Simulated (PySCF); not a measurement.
CH5Cl3SSi2 (SMILES C[SiH2]S[Si](Cl)(Cl)Cl), singlet, geometry from GFN2-xTB; CASSCF(6,7)/STO-3G (PySCF).

A correct input:

Input for PySCF:
```python
from pyscf import gto, scf, mcscf
import numpy

mol = gto.M(
    atom='''
Si    0.90665733   -0.02881208    0.21081615
Cl    1.24109226   -1.63475274   -0.97589270
Cl    1.30689806    1.62792049   -0.88230117
Cl    2.12553938   -0.09891141    1.80387995
S    -1.09854518   -0.00950669    0.93473640
Si   -2.33031224    0.09227565   -0.87466472
C    -4.09901051    0.09131936   -0.21458184
H    -1.99800959   -1.08717334   -1.66760921
H    -1.95800425    1.32761375   -1.55691214
H    -4.30371176   -0.81134783    0.35512246
H    -4.81725492    0.14627364   -1.02652424
H    -4.27106978    0.93797665    0.44484830
''',
    basis='sto-3g',
    verbose=4,
)

mf = scf.RHF(mol)
mf.kernel()
mc = mcscf.CASSCF(mf, 7, 6)
mc.fix_spin_(ss=0.0)
mc.kernel()
occ = numpy.linalg.eigvalsh(mc.fcisolver.make_rdm1(mc.ci, mc.ncas, mc.nelecas))[::-1]
ss = mc.fcisolver.spin_square(mc.ci, mc.ncas, mc.nelecas)[0]
print('natural occupations', occ.round(4), ' <S^2>', round(ss, 4))
```

It converges to -2368.71263 Eh.

Edit:
```diff
 mf.kernel()
-mc = mcscf.CASSCF(mf, 7, 6)
+mc = mcscf.CASSCF(mf, 6, 7)
 mc.fix_spin_(ss=0.0)
```

### Question
Predict the outcome of the edited job.

### Answer
The numbers of orbitals and electrons are swapped; PySCF takes orbitals first. The run stops with an error: `AssertionError`.

Edit:
```diff
 mc.fix_spin_(ss=0.0)
+mc.max_cycle_macro = 1
 mc.kernel()
```

### Question
What does the program do after this edit?

### Answer
max_cycle_macro is too small. The run doesn't converge: `1-step CASSCF not converged,   1 macro ( 21 JK   4 micro) steps`.

Edit:
```diff
 mf.kernel()
-mc = mcscf.CASSCF(mf, 7, 6)
+mc = mcscf.CASSCF(mf, 65, 6)
 mc.fix_spin_(ss=0.0)
```

### Question
Predict the outcome of the edited job.

### Answer
The active space reaches past the basis. The run stops with an error: `AssertionError`.
